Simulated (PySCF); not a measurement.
# Finite-field polarisability of Si⁻ (silicon, charge -1)

[Ne] 3s2 3p3, high-spin 4S determinant. Computed with PySCF 2.14 in aug-cc-pV(T+d)Z with one added diffuse shell each of s, p, d, f type (7s6p5d3f, 71 functions), with no relativity, point nucleus. Frozen: [Ne]. Energy changes in a uniform field (μhartree):

```tsv
axis	F (au)	HF	MP2	CCSD	CCSD(T)
x	0.0012	-97.970	-102.367	-103.404	-106.660
x	0.0024	-395.159	-413.221	-417.540	-430.990
```

(1) Derive α along x at CCSD(T) from the two fields.

(2) And the mean polarisability at each level?

Results:

(1) With ΔE = −αF²/2 − γF⁴/24, α = −(16 ΔE(F) − ΔE(2F))/(6F²) = 147.6 bohr³.

(2) HF 135.7, MP2 141.7, CCSD 143.2, CCSD(T) 147.6 bohr³.
